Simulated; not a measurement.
Program: an electronic-structure code. Geometries: PBE0-D4/def2-TZVP. ΔE: electronic, gas phase. CCSD(T)/CBS is the MP2 limit (def2-TZVPP, def2-QZVPP) plus CCSD(T) − MP2 in def2-TZVPP, frozen cores. This one scheme is used for every species. DFT in def2-TZVPP. B3LYP here is the variant with VWN-RPA as its local correlation; programs differ in this. For As outer-core shells are correlated without core-valence functions, which leaves a few kJ/mol of doubt a bond. Scalar relativity is left out up to krypton. Each species was taken in one conformer, which may not be the lowest.

Consider the ligand exchange at the Si–C bond: `C#COC[SiH3]` + `C[AsH]C` → `C[As](C)[SiH3]` + `C#COC`.

`C#COC[SiH3]`:

Cartesian coordinates in Å:
```
C 0.214 2.037 1.615
C 0.771 1.212 0.945
O 1.395 0.330 0.240
C 0.651 -0.205 -0.880
Si -0.837 -1.272 -0.373
H -0.271 2.763 2.220
H 0.347 0.621 -1.531
H 1.373 -0.812 -1.428
H -1.892 -0.459 0.277
H -0.382 -2.347 0.543
H -1.368 -1.868 -1.628
```

`C[AsH]C`:

```xyz
10

C     0.943    1.148   -0.153
As   -0.411    0.353    1.034
C    -0.614   -1.359    0.084
H     1.898    0.654    0.032
H     1.052    2.207    0.084
H     0.677    1.037   -1.204
H    -1.604    1.030    0.363
H     0.268   -1.971    0.281
H    -1.489   -1.883    0.469
H    -0.720   -1.216   -0.991
```

`C[As](C)[SiH3]`:

```xyz
13

C    -0.101    1.030   -1.446
As   -0.909   -0.489   -0.477
C     0.720   -1.595   -0.322
Si   -0.743    0.482    1.667
H    -0.807    1.861   -1.467
H     0.833    1.358   -0.987
H     0.093    0.717   -2.473
H     1.575   -1.016    0.030
H     0.531   -2.419    0.366
H     0.946   -2.010   -1.305
H    -1.053   -0.535    2.708
H     0.629    1.012    1.914
H    -1.714    1.603    1.791
```

`C#COC`:

Cartesian coordinates in Å:
```
C 0.111 -0.696 1.963
C 0.049 -0.722 0.765
O -0.017 -0.780 -0.523
C -0.068 0.493 -1.178
H 0.166 -0.689 3.023
H -0.954 1.044 -0.856
H -0.121 0.281 -2.244
H 0.832 1.068 -0.950
```

Is it downhill or uphill in electronic energy at CCSD(T)/CBS, and by how much? (Best estimate.)

The program gave: Downhill: ΔE = -0.51 eV.

What do these levels give: PBE-D4, revPBE-D4, r2SCAN0-D4, BHLYP-D4, CAM-B3LYP-D4, PBE, B3LYP, CAM-B3LYP, LC-ωPBE, HF/def2-SVP, SCS-MP2/def2-QZVPP, MP2/CBS(def2)? (An estimate is asked.)

The program gave: PBE-D4 -0.55, revPBE-D4 -0.55, r2SCAN0-D4 -0.53, BHLYP-D4 -0.51, CAM-B3LYP-D4 -0.46, PBE -0.53, B3LYP -0.47, CAM-B3LYP -0.43, LC-ωPBE -0.48, HF/def2-SVP -0.46, SCS-MP2/def2-QZVPP -0.50, MP2/CBS(def2) -0.55 eV.

Largest T1 diagnostic among the species: 0.013.

At CCSD(T), def2-SVP lies +0.04 eV from the extrapolated value and def2-TZVPP +0.02 eV. Leaving LDA and LC-ωPBE aside and taking each functional with its dispersion term where it has one, the values, not all of them listed here, spread over 0.10 eV, from HSE06-D4 to CAM-B3LYP-D4. LDA lies +0.03 eV from PBE without D4.

Wall-clock times of runs on species here (8 to 13 atoms): revPBE-D4/def2-TZVPP single point (4 runs), 2 to 3 s each; LC-wPBE/def2-TZVPP single point (2 runs), 2.5 to 5.5 s each; CAM-B3LYP-D4/def2-TZVPP single point (4 runs), 3.2 to 7 s each; r2SCAN0-D4/def2-TZVPP single point (4 runs), 4.5 to 7 s each; MP2/def2-QZVPP single point (3 runs), 21 to 35 s each; PBE0-D4/def2-TZVP vibrational analysis (3 runs), 2.4 to 3.1 min each. They ran on 2 to 4 threads of Arm Neoverse V2 (where recorded). Some hosts were shared with other jobs. The program was a development build.
